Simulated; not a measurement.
The numbers below are computed, except where a source is named.
Question: The mean radii <r> (bohr) of the occupied orbitals of an atom or ion are listed with their occupations. Code: a radial shooting solver on a logarithmic mesh with Libxc functionals. Model: non-relativistic Kohn-Sham, LB94 model potential, spin-polarised, spherical densities, point nucleus.

orbital  occ.      <r>
1s down     1  0.01758
1s up       1  0.01758
2s up       1  0.07375
2s down     1  0.07374
2p up       3  0.06222
2p down     3  0.06222
3s up       1   0.1846
3s down     1   0.1846
3p up       3   0.1753
3p down     3   0.1753
3d up       5   0.1523
3d down     5   0.1523
4s up       1   0.3995
4s down     1   0.3998
4p up       3   0.4003
4p down     3   0.4006
4d up       5   0.3997
4d down     5   0.4000
4f up       7   0.3936
4f down     7   0.3939
5s up       1   0.8194
5s down     1   0.8169
5p up       3   0.8524
5p down     3   0.8496
5d up       3   0.9313

Name the element and its charge. Open shells, if any, are filled with parallel spins first.

Answer: Z = 86, radon, charge +15: Rn15+ in [Xe] 4f14 5d3. The 1s radius gives Z: for a bare nucleus <r> = 1.5/Z, 0.01744 bohr for Z = 86, and screening makes it slightly larger (0.01758 here). The occupations add up to 71, and the charge is Z minus that.

The run behind this took 0.28 s (wall time) on one thread (processor not recorded).
